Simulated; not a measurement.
Task: Coherent X-ray form factor from a spherical all-electron density. Method: scalar-relativistic Kohn-Sham, LB94 model potential, spin-polarised, spherical densities, finite nucleus; Fermi nuclear charge, rms radius of each element as measured or else 0.836 A^(1/3) + 0.57 fm; computed with a radial shooting solver on a logarithmic mesh with Libxc functionals.

| sin(theta)/lambda (1/angstrom) | f0 (electrons) |
|---|---|
| 0.05 | 74.652 |
| 0.1 | 73.629 |
| 0.15 | 71.993 |
| 0.2 | 69.840 |
| 0.25 | 67.288 |
| 0.3 | 64.461 |
| 0.4 | 58.464 |
| 0.5 | 52.634 |
| 0.6 | 47.413 |
| 0.8 | 39.106 |
| 1 | 32.886 |
| 1.25 | 26.772 |
| 1.5 | 22.053 |
| 2 | 16.316 |

The species is in the configuration that NIST lists as its ground one. Which atom or ion scatters so?

Result: The francium ion Fr12+, [Xe] 4f14 5d7. Extrapolating in s^2 from the first two rows gives f0(0) = 75.0, near the electron count 75; among species with that count, the fall with angle is slower the higher Z, and the table is that of Z = 87; from so few rows the species is fixed only to a neighbour or two.

The calculation behind this took 0.37 s on one thread (processor not recorded).
